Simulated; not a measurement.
The numbers below are computed, except where a source is named.
Q: All-electron atom: the nobelium ion No23+ in [Xe] 4f14 5d10 6s1. Code: a radial shooting solver on a logarithmic mesh with Libxc functionals. Model: Dirac Kohn-Sham, BLYP, spin-unpolarised, spherical densities, finite nucleus; Fermi nuclear charge, rms radius 5.9 fm (estimated from 0.836 A^(1/3) + 0.57 fm). Some entries of the table are withheld. Estimate them.

| orbital | occ. | eigenvalue (eV) | <r> (bohr) | <1/r> (bohr^-1) |
|---|---|---|---|---|
| 1s1/2 | 2 | -150048.6 | 0.01162 | 149.4 |
| 2s1/2 | 2 | -29649.52 | 0.04785 | 38.79 |
| 2p1/2 | 2 | -28764.05 | 0.03804 | 38.92 |
| 2p3/2 | 4 | -22277.36 | 0.04974 | 25.71 |
| 3s1/2 | 2 | -8143.140 | 0.1253 | 13.91 |
| 3p1/2 | 2 | -7726.071 | 0.1168 | 13.85 |
| 3p3/2 | 4 | -6190.820 | 0.1377 | 10.34 |
| 3d3/2 | 4 | -5535.318 | 0.1180 | 10.25 |
| 3d5/2 | 6 | -5245.164 | 0.1239 | 9.625 |
| 4s1/2 | 2 | -2598.492 | 0.2694 | 5.982 |
| 4p1/2 | 2 | -2402.286 | 0.2659 | (1) |
| 4p3/2 | 4 | -1978.982 | 0.3049 | (2) |
| 4d3/2 | 4 | -1669.994 | (3) | 4.513 |
| 4d5/2 | 6 | -1595.459 | (4) | 4.294 |
| 4f5/2 | 6 | -1189.766 | 0.2894 | (5) |
| 4f7/2 | 8 | -1168.620 | 0.2945 | (6) |
| 5s1/2 | 2 | (7) | 0.5340 | 2.793 |
| 5p1/2 | 2 | -925.2131 | 0.5453 | 2.696 |
| 5p3/2 | 4 | -804.3783 | 0.6141 | 2.259 |
| 5d3/2 | 4 | (8) | 0.6460 | 2.094 |
| 5d5/2 | 6 | (9) | 0.6649 | 2.017 |
| 6s1/2 | 1 | -514.1629 | 0.9619 | 1.485 |
| 6p1/2 | 0 | -477.9020 | 0.9967 | 1.425 |
| 6p3/2 | 0 | -434.7532 | 1.095 | 1.252 |
| 7s1/2 | 0 | -318.9335 | 1.530 | 0.9252 |

A: 
(1) 4p1/2 <1/r> (bohr^-1): 5.883
(2) 4p3/2 <1/r> (bohr^-1): 4.681
(3) 4d3/2 <r> (bohr): 0.2977
(4) 4d5/2 <r> (bohr): 0.3087
(5) 4f5/2 <1/r> (bohr^-1): 4.069
(6) 4f7/2 <1/r> (bohr^-1): 3.987
(7) 5s1/2 eigenvalue (eV): -1009.406
(8) 5d3/2 eigenvalue (eV): -677.0398
(9) 5d5/2 eigenvalue (eV): -657.2111

The calculation behind this needed 0.17 s on one thread (processor not recorded).
